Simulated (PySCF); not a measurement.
The aim was a calculation of P, charge -1, triplet (in this run its highest filled SCF level lies above zero, so its values depend strongly on the basis, on diffuse functions most of all) with MP2/6-31G* (PySCF).

Input for PySCF:
```python
from pyscf import gto, scf, mp

mol = gto.M(
    atom='''
P     0.00000000    0.00000000    0.00000000
''',
    basis='6-31g*',
    charge=-1,
    spin=2,
    verbose=4,
)

mf = scf.UHF(mol)
mf.kernel()

pt = mp.MP2(mf, frozen=9)
pt.kernel()
print('E(MP2) = %.10f' % pt.e_tot)
mf.analyze()
```

Output, abridged:

```
number of shells = 8
number of NR pGTOs = 51
number of NR cGTOs = 18
basis = 6-31g*
ecp = {}

******** <class 'pyscf.scf.uhf.UHF'> ********
method = UHF
initial guess = minao
damping factor = 0
level_shift factor = 0
DIIS = <class 'pyscf.scf.diis.CDIIS'>
diis_start_cycle = 1
diis_space = 8
diis_damp = 0
SCF conv_tol = 1e-09
SCF conv_tol_grad = None
SCF max_cycles = 50
direct_scf = True
direct_scf_tol = 1e-13
number electrons alpha = 9  beta = 7
Set gradient conv threshold to 3.16228e-05
init E= -340.320641488793

cycle= 1 E= -340.646529859147  delta_E= -0.326  |g|=  0.1  |ddm|= 0.866
cycle= 2 E= -340.656050062452  delta_E= -0.00952  |g|= 0.0226  |ddm|= 0.249
cycle= 3 E= -340.656473418608  delta_E= -0.000423  |g|= 0.0071  |ddm|= 0.0352
cycle= 4 E= -340.656538739327  delta_E= -6.53e-05  |g|= 0.00153  |ddm|= 0.0166
cycle= 5 E= -340.656543159281  delta_E= -4.42e-06  |g|= 0.000343  |ddm|= 0.00552
cycle= 6 E= -340.656543407822  delta_E= -2.49e-07  |g|= 2.85e-05  |ddm|= 0.00171
cycle= 7 E= -340.656543409743  delta_E= -1.92e-09  |g|= 1.28e-05  |ddm|= 0.000102
cycle= 8 E= -340.656543410249  delta_E= -5.06e-10  |g|= 1.74e-06  |ddm|= 8.03e-05
Extra cycle  E= -340.656543410254  delta_E= -4.72e-12  |g|= 8.3e-07  |ddm|= 4.84e-06
converged SCF energy = -340.656543410254  <S^2> = 2.0043316  2S+1 = 3.0028863

******** <class 'pyscf.mp.ump2.UMP2'> ********
nocc = (np.int64(0), np.int64(-2)), nmo = (9, 9)
frozen orbitals 9
Traceback (most recent call last):
  File "input.py", line 17, in <module>
    pt.kernel()
  File "site-packages/pyscf/mp/mp2.py", line 639, in kernel
  File "site-packages/pyscf/mp/ump2.py", line 489, in init_amps
  File "site-packages/pyscf/mp/ump2.py", line 57, in kernel
ValueError: negative dimensions are not allowed
```

Question: Why isn't this the intended calculation, and what should change?

Answer: frozen counts orbitals, not electrons, and frozen=9 freezes all 9 occupied alpha orbitals and more than the 7 occupied beta ones, leaving nocc = (0, -2). The run stops with an error: `ValueError: negative dimensions are not allowed`. Mend: give the number of core orbitals, or none as in the mended run.
```diff
-pt = mp.MP2(mf, frozen=9)
+pt = mp.MP2(mf)
 pt.kernel()
```
The mended run converges to -340.72820 Eh.
